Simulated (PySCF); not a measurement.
## Identify the compound

An unknown has the formula CH12OSi4. Its calculated NMR data are:

1H NMR (500 MHz, computed): δ 5.29 (d, 2H), 5.16 (s, 3H), 4.22 (d, 6H), -1.17 (m, 1H).

13C{1H} NMR (computed): δ -11.3 (CH).

Computational details: coordinates at the GFN2-xTB level, GIAO PBE0/pcSseg-1 shieldings, in PySCF 2.14.0 with density-fitted response routines (relativity neglected, no solvent, single conformer, equivalent nuclei averaged).

References, each an isolated molecule treated in the same way: 1H (31.72 ppm) and 13C (186.93 ppm) against TMS.

Problem. Which candidate is it?
A. [SiH3]C[SiH2]O[SiH2][SiH3]
B. CO[Si@@H]([SiH3])[SiH2][SiH3]
C. [SiH3]O[SiH2]C([SiH3])[SiH3]
D. CO[SiH2][SiH]([SiH3])[SiH3]

Solution. C. 

- The formula gives 0 degrees of unsaturation.
- Carbon types of the structure: 1 × CH, leaving 11 H on heteroatoms.
- δC -11.3: sp3 CH bonded to 3 Si; an electropositive neighbour leaves it electron-rich and shielded.
- δH 5.29: hydrogen on a silicon bonded to C, O.
- δH 5.16: hydrogen on a silicon bonded to O.
- δH 4.22: hydrogen on a silicon bonded to C.
- δH -1.17: hydrogen on an sp3 CH bonded to 3 Si; an electropositive neighbour shields it, as in TMS itself.

The others: CO[SiH2][SiH]([SiH3])[SiH3] has carbons computed at 56.7, with a different DEPT pattern; [SiH3]C[SiH2]O[SiH2][SiH3] would give 5 signals for carbon-bound and other non-exchanging H, not 4; CO[Si@@H]([SiH3])[SiH2][SiH3] would give 6 signals for carbon-bound and other non-exchanging H, not 4.

Shifts are as computed. Against solution values, carbons near 30 ppm lie about +3 ppm off and those near 130 ppm about +5 ppm. Of 1211 compounds with measured shifts, 218 miss one by over three times the rms of a fit or turn the order of signals round; such compounds aren't used in these exercises. No couplings were computed; multiplicities are counted from neighbouring protons, with m where these are inequivalent, close in shift, in a saturated or five-membered ring or joined by F or P, and br s for small geminal =CH2 splittings.

Time and hardware: 4 timed runs behind this (PBE0/pcSseg-1 NMR shielding; inputs of 18 atoms) needed 42 s to 1.9 min of wall time each, on one thread of various Arm Neoverse and Intel Xeon processors. The hosts were shared, so the times are rough.
